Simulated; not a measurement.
Results of a calculation; reference values are marked as such.
All-electron atom: Lr2+ in [Rn] 5f12 6d2 7s1 (not the ground configuration). Level of theory: Dirac Kohn-Sham, PBE, spin-unpolarised, spherical densities, finite nucleus; open shells are shared between the two j in proportion to 2j + 1; Fermi nuclear charge, rms radius 5.95 fm (estimated from 0.836 A^(1/3) + 0.57 fm) (a radial shooting solver on a logarithmic mesh with Libxc functionals).

Spin-orbit splittings of the eigenvalues, e(l+1/2) - e(l-1/2), with zeta = 2 splitting/(2l+1) and mean radii in bohr:

shell  occ.  splitting (eV)  zeta (eV)  <r> j=l-1/2  <r> j=l+1/2
2p        6            6830       4553      0.03733      0.04918
3p        6            1619       1080       0.1149       0.1361
3d       10           303.5      121.4       0.1165       0.1225
4p        6           445.4      297.0       0.2620       0.3018
4d       10           77.62      31.05       0.2947       0.3058
4f       14           21.94      6.269       0.2872       0.2925
5p        6           118.6      79.10       0.5495       0.6315
5d       10           17.50      6.999       0.6835       0.7106
5f       12           2.888     0.8251       0.9269       0.9526
6p        6           20.36      13.57        1.263        1.512
6d        2           1.415     0.5662        2.127        2.249

The calculation behind this took 0.16 s of wall time on one thread (processor not recorded).
